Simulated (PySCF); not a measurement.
## Orbital energies and ionisation energy

Compound: pivaloyl fluoride, C5H9FO.
Atom-mapped SMILES: `[CH3:1][C:2]([CH3:3])([CH3:4])[C:5](=[O:6])[F:7]` (hydrogens: H8, H9, H10 on C1; H11, H12, H13 on C3; H14, H15, H16 on C4)

Geometry (PBE0-D3(BJ)/def2-SVP, Å), atoms numbered from 1 in this order:
```xyz
16
C5H9FO angstrom
C      0.1915    1.3550   -0.6815
C     -0.0566    0.0370    0.0445
C     -0.4903   -1.0557   -0.9423
C      1.1996   -0.4128    0.8030
C     -1.1753    0.2391    1.0429
O     -1.8030    1.2189    1.2575
F     -1.4304   -0.8893    1.7319
H      0.4658    2.1518    0.0247
H      1.0105    1.2350   -1.4062
H     -0.7067    1.6856   -1.2226
H      0.3072   -1.2181   -1.6829
H     -1.4028   -0.7651   -1.4849
H     -0.6821   -2.0071   -0.4264
H      1.5306    0.3548    1.5191
H      1.0210   -1.3468    1.3540
H      2.0178   -0.5845    0.0873
```

Level: PBE0/def2-SVPD (PySCF). Frontier orbitals with their largest atomic shares (Löwdin; up to four atoms above 4 %):

| orbital | ε (eV) | main atoms |
| --- | --- | --- |
| HOMO−3 | -10.54 | C1 23 %, F7 18 %, O6 14 %, H9 13 % |
| HOMO−2 | -9.98 | C1 24 %, C2 20 %, C3 12 %, C4 12 % |
| HOMO−1 | -9.94 | C2 20 %, C4 18 %, C3 18 %, C1 11 % |
| HOMO | -8.74 | ? |
| LUMO | -0.42 | C5 39 %, O6 33 %, F7 10 %, C2 5 % |
| LUMO+1 | 0.44 | C3 13 %, C4 13 %, C1 10 %, C5 10 % |
| LUMO+2 | 1.44 | C5 16 %, H9 15 %, F7 13 %, O6 11 % |

Problem. What vertical ionisation energy does ΔSCF give, and how far is −ε(HOMO) from it?

Solution. ΔSCF: 10.91 eV (1053 kJ/mol; threshold wavelength 114 nm); ⟨S²⟩ of the doublet left behind is 0.757, against 0.75 for a pure doublet. −ε(HOMO) is 8.74 eV, 2.17 eV below it. In exact Kohn–Sham theory the two would be equal; PBE0 (global hybrid, 25 % exact exchange) falls short of its own ΔSCF value by 20 %.

Problem. On which atoms does the HOMO lie?

Solution. O6 (carbonyl oxygen) 58 %, C5 (acyl halide carbon) 10 %, C2 (sp3 carbon next to a carbonyl) 10 %, F7 (acyl fluorine) 8 %, so more than half of it is on one atom. The HOMO−1 lies 1.20 eV lower.

Problem. What total energies stand behind the ΔSCF value?

Solution. E(N) = -370.37709 Eh and E(N − 1) = -369.97609 Eh at the same geometry, 0.40100 Eh apart.

Problem. Shift the occupied levels rigidly so that −ε(HOMO) equals the ΔSCF value. What binding energies result?

Solution. The shift is +2.17 eV: HOMO 10.91, HOMO−1 12.11, HOMO−2 12.15, HOMO−3 12.71 eV. A rigid shift is only a rough guide to the deeper ionisations.

Problem. What kinetic energy would electrons from this vertical process carry with He II light (40.814 eV)?

Solution. 40.81 − 10.91 = 29.90 eV.

Problem. How many of the 10 lowest singlet excitations (vertical TDDFT, same level) lie below the ionisation energy?

Solution. All 10; they run from 5.97 to 9.28 eV.

Geometry: PBE0-D3(BJ)/def2-SVP; no solvent, vibrations or thermal averaging.

Run time: the TDDFT PBE0/def2-SVPD run behind this (16 atoms in its input) took 2.2 min (wall time) on one thread of Arm Neoverse V1, with a peak memory of 1.1 GiB. The host was shared with other jobs.
